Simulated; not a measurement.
Reactions of C2H6BrFSi (`FC[SiH2]CBr`).

Gas-phase electronic energies from the program, PBE0-D4/def2-TZVP geometries. CBS: MP2 limit from def2 TZ/QZ plus the TZ coupled-cluster correction, frozen cores. This one scheme is used for every species. Functionals use def2-TZVPP. For Br outer-core shells are correlated without core-valence functions, which leaves a few kJ/mol of doubt a bond. Scalar relativity is left out up to krypton. Each species was taken in one conformer, which may not be the lowest.

```json
{"reaction": "`FC[SiH2]CBr` + HBr → `FC[SiH2]Br` + `CBr`", "CCSD(T)/CBS(def2) (kJ/mol)": "?"}
{"reaction": "`FC[SiH2]CBr` + H₂ → `CBr` + `FC[SiH3]`", "CCSD(T)/CBS(def2) (kJ/mol)": "-19"}
{"reaction": "`FC[SiH2]CBr` + NH₃ → `N[SiH2]CF` + `CBr`", "CCSD(T)/CBS(def2) (kJ/mol)": "-48"}
{"reaction": "`FC[SiH2]CBr` + `CC=N` → `CC(=N)CBr` + `FC[SiH3]`", "CCSD(T)/CBS(def2) (kJ/mol)": "16"}
{"reaction": "`FC[SiH2]CBr` + `F[SiH3]` → `FC[SiH2][SiH2]F` + `CBr`", "CCSD(T)/CBS(def2) (kJ/mol)": "8"}
```

Fill in the missing values. (Best estimate.)

The program gave: `FC[SiH2]CBr` + HBr → `FC[SiH2]Br` + `CBr`: -97.9 kJ/mol.

Largest T1 diagnostic: 0.012, for `FC[SiH2][SiH2]F`.

Wall-clock times of runs on species here (2 to 11 atoms): PBE0-D4/def2-TZVPP single point (12 runs), 0.05 to 6 s each; PBE0-D4/def2-TZVP vibrational analysis (10 runs), 0.15 s to 3.8 min each. They ran on 2 to 4 threads of various AMD EPYC and Arm Neoverse processors (where recorded). Some hosts were shared, so the times are rough. The program was a development build.
